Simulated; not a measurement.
**Nudged elastic band run: Cl3FH3PTi**

The input (input.yaml):

```yaml
crystal:
  periodic: [false, false, false]
  atoms:
    - { symbol: Ti, position_ang: [-0.220049, 0.364553, -0.091831] }
    - { symbol: Cl, position_ang: [-0.21958, 0.416014, 2.068692] }
    - { symbol: Cl, position_ang: [1.802623, 0.447536, -0.849247] }
    - { symbol: F, position_ang: [-1.076524, 1.73159, -0.670704] }
    - { symbol: Cl, position_ang: [-1.210996, -1.419922, -0.801234] }
    - { symbol: P, position_ang: [1.971012, -3.215546, 1.379846] }
    - { symbol: H, position_ang: [0.698993, -3.349489, 0.743253] }
    - { symbol: H, position_ang: [2.458654, -2.323803, 0.375433] }
    - { symbol: H, position_ang: [1.524763, -2.145533, 2.21429] }
basis:
  gaussian: { orbitals: def2-SVP }
hamiltonian:
  xc: pbe0
  dispersion: d4
neb:
  order_check: false
  images: 5
  f_tol: 0.05
  max_iterations: 60
  final_atoms:
    - { symbol: Ti, position_ang: [0.71662523, -0.45480826, -0.42549276] }
    - { symbol: Cl, position_ang: [-0.93070636, -1.12255305, 3.05275701] }
    - { symbol: Cl, position_ang: [1.82191655, 0.33188307, -2.10493417] }
    - { symbol: F, position_ang: [0.47830779, 0.70107984, 0.85397675] }
    - { symbol: Cl, position_ang: [-1.10424746, -1.46285349, -1.02614815] }
    - { symbol: P, position_ang: [2.23043912, -2.0644589, 0.51653411] }
    - { symbol: H, position_ang: [1.17318761, -2.37464175, 1.43639433] }
    - { symbol: H, position_ang: [1.77603837, -2.99792728, -0.47082647] }
    - { symbol: H, position_ang: [-0.43266486, -0.05032017, 2.53623734] }
  initial_path:
    images:
      - { positions_ang: [[-0.220049, 0.364553, -0.091831], [-0.21958, 0.416014, 2.068692], [1.802623, 0.447536, -0.849247], [-1.076524, 1.73159, -0.670704], [-1.210996, -1.419922, -0.801234], [1.971012, -3.215546, 1.379846], [0.698993, -3.349489, 0.743253], [2.458654, -2.323803, 0.375433], [1.524763, -2.145533, 2.21429]] }
      - { positions_ang: [[-0.14908106, 0.2453363, -0.0528459], [-0.13707815, 0.26519503, 2.29397892], [1.94087949, 0.30566699, -0.83039483], [-1.0104028, 1.65731971, -0.63021333], [-1.18459914, -1.58508038, -0.79428189], [1.78911298, -2.86394216, 1.19655747], [0.67555868, -3.34274702, 0.72973648], [2.5009147, -2.31227439, 0.25732358], [1.30359131, -1.86407407, 2.1986375]] }
      - { positions_ang: [[-0.07811312, 0.1261196, -0.0138608], [-0.0545763, 0.11437606, 2.51926584], [2.07913599, 0.16379797, -0.81154267], [-0.94428161, 1.58304942, -0.58972266], [-1.15820228, -1.75023876, -0.78732978], [1.60721396, -2.51233831, 1.01326893], [0.65212435, -3.33600504, 0.71621996], [2.5431754, -2.30074579, 0.13921416], [1.08241961, -1.58261515, 2.182985]] }
      - { positions_ang: [[-0.00714518, 0.0069029, 0.0251243], [0.02792555, -0.0364429, 2.74455277], [2.21739248, 0.02192896, -0.7926905], [-0.87816041, 1.50877912, -0.54923198], [-1.13180542, -1.91539715, -0.78037767], [1.42531493, -2.16073447, 0.8299804], [0.62869003, -3.32926306, 0.70270344], [2.58543609, -2.28921718, 0.02110475], [0.86124792, -1.30115622, 2.16733249]] }
      - { positions_ang: [[0.23411162, -0.14700082, -0.12508139], [-0.29161842, -0.39847962, 2.84728752], [2.08556717, 0.125247, -1.23010506], [-0.42600434, 1.23954603, -0.08149574], [-1.12261944, -1.76454926, -0.86230116], [1.69368966, -2.12864261, 0.72549831], [0.81018923, -3.01105596, 0.94726707], [2.31563685, -2.52545388, -0.14287233], [0.42994366, -0.88421087, 2.29030078]] }
      - { positions_ang: [[0.47536843, -0.30090454, -0.27528707], [-0.61116239, -0.76051633, 2.95002226], [1.95374186, 0.22856503, -1.66751961], [0.02615173, 0.97031294, 0.3862405], [-1.11343345, -1.61370138, -0.94422465], [1.96206439, -2.09655076, 0.62101621], [0.99168842, -2.69284886, 1.1918307], [2.04583761, -2.76169058, -0.3068494], [-0.0013606, -0.46726552, 2.41326906]] }
      - { positions_ang: [[0.71662523, -0.45480826, -0.42549276], [-0.93070636, -1.12255305, 3.05275701], [1.82191655, 0.33188307, -2.10493417], [0.47830779, 0.70107984, 0.85397675], [-1.10424746, -1.46285349, -1.02614815], [2.23043912, -2.0644589, 0.51653411], [1.17318761, -2.37464175, 1.43639433], [1.77603837, -2.99792728, -0.47082647], [-0.43266486, -0.05032017, 2.53623734]] }
```

Command:

```bash
$ dft run input.yaml --threads 4 --pin off --max-ram 5120MiB --backend cpu --events-out ev --progress --plain --runs-dir out
```

Output, in part (warnings, iteration lines, the closing report on the highest movable image, with atoms numbered from 0):

```
NEB end point (image 0): max|allowed force component| = 2.100e-2 eV/Å (the criterion of neb.relax_end_points is 1.000e-2)
NEB end point (image 6): max|allowed force component| = 4.725e-3 eV/Å (the criterion of neb.relax_end_points is 1.000e-2)
NEB iter   1: max|band force component| = 3.868e1 eV/Å  barrier→ = 11.8516 eV  barrier← = 10.6876 eV  Δτ_max = 0.2000 Å  (359 SCF iters)
NEB iter   2: max|band force component| = 1.214e1 eV/Å  barrier→ = 3.7087 eV  barrier← = 2.5447 eV  Δτ_max = 0.2000 Å  (214 SCF iters)
NEB iter   3: max|band force component| = 6.745e0 eV/Å  barrier→ = 2.0601 eV  barrier← = 0.8961 eV  Δτ_max = 0.2000 Å  (203 SCF iters)
NEB iter   4: max|band force component| = 1.367e0 eV/Å  barrier→ = 1.9620 eV  barrier← = 0.7981 eV  Δτ_max = 0.2000 Å  (205 SCF iters)
NEB iter   5: max|band force component| = 1.344e0 eV/Å  barrier→ = 1.8035 eV  barrier← = 0.6396 eV  Δτ_max = 0.1007 Å  (198 SCF iters)
NEB iter   6: max|band force component| = 1.602e0 eV/Å  barrier→ = 1.6602 eV  barrier← = 0.4962 eV  Δτ_max = 0.0500 Å  (183 SCF iters)
NEB iter   7: max|band force component| = 1.135e0 eV/Å  barrier→ = 1.5995 eV  barrier← = 0.4356 eV  Δτ_max = 0.0501 Å  (185 SCF iters)
NEB iter   8: max|band force component| = 4.392e-1 eV/Å  barrier→ = 1.5687 eV  barrier← = 0.4048 eV  CI = image 3  Δτ_max = 0.1006 Å  (184 SCF iters)
NEB iter   9: max|band force component| = 2.813e-1 eV/Å  barrier→ = 1.6037 eV  barrier← = 0.4398 eV  CI = image 3  Δτ_max = 0.2000 Å  (185 SCF iters)
NEB iter  10: max|band force component| = 7.326e-1 eV/Å  barrier→ = 1.6534 eV  barrier← = 0.4895 eV  CI = image 3  Δτ_max = 0.1009 Å  (201 SCF iters)
NEB iter  11: max|band force component| = 4.839e-1 eV/Å  barrier→ = 1.6233 eV  barrier← = 0.4593 eV  CI = image 3  Δτ_max = 0.2000 Å  (180 SCF iters)
NEB iter  12: max|band force component| = 3.945e-1 eV/Å  barrier→ = 1.5849 eV  barrier← = 0.4210 eV  CI = image 3  Δτ_max = 0.1994 Å  (185 SCF iters)
NEB iter  13: max|band force component| = 4.680e-1 eV/Å  barrier→ = 1.5256 eV  barrier← = 0.3616 eV  CI = image 3  Δτ_max = 0.1019 Å  (193 SCF iters)
NEB iter  14: max|band force component| = 2.830e-1 eV/Å  barrier→ = 1.5004 eV  barrier← = 0.3364 eV  CI = image 3  Δτ_max = 0.1008 Å  (179 SCF iters)
NEB iter  15: max|band force component| = 2.219e-1 eV/Å  barrier→ = 1.4779 eV  barrier← = 0.3139 eV  CI = image 3  Δτ_max = 0.2000 Å  (181 SCF iters)
NEB iter  16: max|band force component| = 2.825e-1 eV/Å  barrier→ = 1.4496 eV  barrier← = 0.2857 eV  CI = image 3  Δτ_max = 0.0997 Å  (192 SCF iters)
NEB iter  17: max|band force component| = 1.710e-1 eV/Å  barrier→ = 1.4419 eV  barrier← = 0.2780 eV  CI = image 3  Δτ_max = 0.0991 Å  (184 SCF iters)
NEB iter  18: max|band force component| = 1.044e-1 eV/Å  barrier→ = 1.4384 eV  barrier← = 0.2745 eV  CI = image 3  Δτ_max = 0.0995 Å  (182 SCF iters)
NEB iter  19: max|band force component| = 1.235e-1 eV/Å  barrier→ = 1.4382 eV  barrier← = 0.2743 eV  CI = image 3  Δτ_max = 0.0992 Å  (176 SCF iters)
NEB iter  20: max|band force component| = 1.456e-1 eV/Å  barrier→ = 1.4358 eV  barrier← = 0.2719 eV  CI = image 3  Δτ_max = 0.0498 Å  (175 SCF iters)
NEB iter  21: max|band force component| = 9.615e-2 eV/Å  barrier→ = 1.4356 eV  barrier← = 0.2716 eV  CI = image 3  Δτ_max = 0.0497 Å  (160 SCF iters)
NEB iter  22: max|band force component| = 4.829e-2 eV/Å  barrier→ = 1.4353 eV  barrier← = 0.2714 eV  CI = image 3  Δτ_max = 0.0235 Å  (297 SCF iters)
NEB iter  23: max|band force component| = 7.216e-2 eV/Å  barrier→ = 1.4350 eV  barrier← = 0.2711 eV  CI = image 3  Δτ_max = 0.0317 Å  (37 SCF iters)
NEB iter  24: max|band force component| = 3.134e-2 eV/Å  barrier→ = 1.4349 eV  barrier← = 0.2709 eV  CI = image 3  Δτ_max = 0.0000 Å  (324 SCF iters)
Total energy: -72699.80953917 eV, -2671.6687228637 hartree
Atom 0 at     0.127578    -0.327841    -0.159288 Å, force     0.014886     0.023985     0.014026 eV/Å
Atom 1 at    -0.775972    -0.746095     2.271665 Å, force     0.004480    -0.006165     0.008076 eV/Å
Atom 2 at     1.436440    -0.539708    -1.886543 Å, force     0.001796    -0.002581    -0.001108 eV/Å
Atom 3 at     0.289145     1.336960     0.234628 Å, force     0.001295    -0.015272    -0.002677 eV/Å
Atom 4 at    -1.806332    -0.982386    -0.912743 Å, force    -0.015050    -0.008036    -0.010956 eV/Å
Atom 5 at     1.686922    -1.862988     1.128649 Å, force    -0.003540     0.012914    -0.017147 eV/Å
Atom 6 at     1.171898    -3.119595     0.711834 Å, force     0.000128    -0.002750     0.002650 eV/Å
Atom 7 at     3.001347    -1.940355     0.597083 Å, force     0.004327    -0.006445     0.002461 eV/Å
Atom 8 at     0.597870    -1.312594     2.383213 Å, force    -0.008321     0.004350     0.004673 eV/Å
Dipole moment:     0.356494    -0.359545     0.207516 e Å
```

The run converged. The band force fell under the threshold earlier too, but the program's further tests of the path sent the band on. A vibrational analysis at the climbing image gives one clearly imaginary mode, 571i cm⁻¹: a first-order saddle point. The orbitals stay closed-shell, which can raise the energy where a bond breaks towards radicals; this wasn't checked here.

Final band (atoms are numbered from 1 in the order of the input):

| image | path coordinate (Å) | energy (eV) | Ti1–Cl2 (Å) | P6–H9 (Å) | Ti1–P6 (Å) |
| --- | --- | --- | --- | --- | --- |
| 0 | 0.00 | 0.00 | 2.16 | 1.43 | 4.45 |
| 1 | 1.64 | 0.04 | 2.16 | 1.43 | 4.66 |
| 2 | 3.29 | 0.48 | 2.20 | 1.43 | 3.86 |
| 3 | 4.93 | 1.43 | 2.63 | 1.75 | 2.54 |
| 4 | 6.40 | 1.23 | 3.12 | 2.85 | 2.45 |
| 5 | 7.86 | 1.19 | 3.31 | 3.69 | 2.43 |
| 6 | 9.33 | 1.16 | 3.91 | 3.90 | 2.40 |

Run time: 6.7 min on 4 threads of Arm Neoverse V2, with other jobs on the host, peak memory 0.43 GiB.
